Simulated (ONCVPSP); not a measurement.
## dysprosium: ONCV pseudisation with LDA (Perdew-Zunger), scalar-relativistic reference atom.

The input file (ONCVPSP 4.0.1):

```
# ATOM AND REFERENCE CONFIGURATION
# atsym  z   nc   nv     iexc    psfile
  Dy 66.00    9    3        3      upf
#
#   n    l    f
    1    0    2.00
    2    0    2.00
    2    1    6.00
    3    0    2.00
    3    1    6.00
    3    2   10.00
    4    0    2.00
    4    1    6.00
    4    2   10.00
    4    3    9.00
    5    0    2.00
    5    1    6.00
#
# PSEUDOPOTENTIAL AND OPTIMIZATION
# lmax
    3
#
#   l,   rc,      ep,       ncon, nbas, qcut
    0    1.75    0.00    4    8    8.50
    1    2.15    0.00    3    7    6.50
    2    1.65    0.39    4    9    5.10
    3    1.40    0.00    4    9   14.00
#
# LOCAL POTENTIAL
# lloc, lpopt,  rc(5),   dvloc0
    4    5    1.20    6.00
#
# VANDERBILT-KLEINMAN-BYLANDER PROJECTORs
# l, nproj, debl
    0    2    3.90
    1    2    1.40
    2    2    1.30
    3    1    2.70
#
# MODEL CORE CHARGE
# icmod, fcfact, rcfact
    3    3.50    1.30
#
# LOG DERIVATIVE ANALYSIS
# epsh1, epsh2, depsh
   -4.00    5.00    0.02
#
# OUTPUT GRID
# rlmax, drl
    6.00    0.01
#
# TEST CONFIGURATIONS
# ncnf
    4
# nvcnf
#   n    l    f
    4
    4    3   10.00
    5    0    2.00
    5    1    6.00
    6    0    2.00
#
    4
    4    3   10.00
    5    0    2.00
    5    1    6.00
    6    0    1.00
#
    3
    4    3   10.00
    5    0    2.00
    5    1    6.00
#
    5
    4    3   10.00
    5    0    2.00
    5    1    6.00
    5    2    1.00
    6    0    1.00
#
```

Command:

```bash
oncvpsp.x < Dy.dat > Dy.out
```

Output (shortened: citation, most of the input echo, consistency checks and plot data are left out):

```
ONCVPSP  (Optimized Norm-Conservinng Vanderbilt PSeudopotential)
scalar-relativistic version 4.0.1

#   n    l    f        energy (Ha)
    1    0    2.00    -1.9714447E+03
    2    0    2.00    -3.2933969E+02
    2    1    6.00    -2.9246872E+02
    3    0    2.00    -7.4247225E+01
    3    1    6.00    -6.2929704E+01
    3    2   10.00    -4.8347261E+01
    4    0    2.00    -1.5637162E+01
    4    1    6.00    -1.1904905E+01
    4    2   10.00    -6.8211298E+00
    4    3    9.00    -1.2872045E+00
    5    0    2.00    -2.8875226E+00
    5    1    6.00    -1.9797217E+00

Reference configufation results
  iterations    26
  all-electron total energy (Ha)   -1.21477294D+04

Begin loop to  construct optimized pseudo wave functions
and semi-local pseudopoentials for all angular momenta

   Wellstate for l =  0  n =  8
     eigenvalue =   1.0125
     asymptotic potential =   1.5125
     half-point radius =  4.1596

Calculating optimized projector #   1

 for l=   0

    Fraction of norm inside rc  0.872675
    Optimizing pswf for qcut=   8.50 a_B^-1,  ecut=  36.10 Ha
    Residual kinetic energy error=  3.38D-08 Ha
 ERROR pspot:  first pseudo wave function has node,          program will stop
 ERROR pspot: try changing psp parameters for this l
```

The run stopped because the optimised pseudo-wave of the first projector has a node, so the radial equation cannot be inverted for a potential.

The run took about 0.32 s on one core of a shared server CPU.
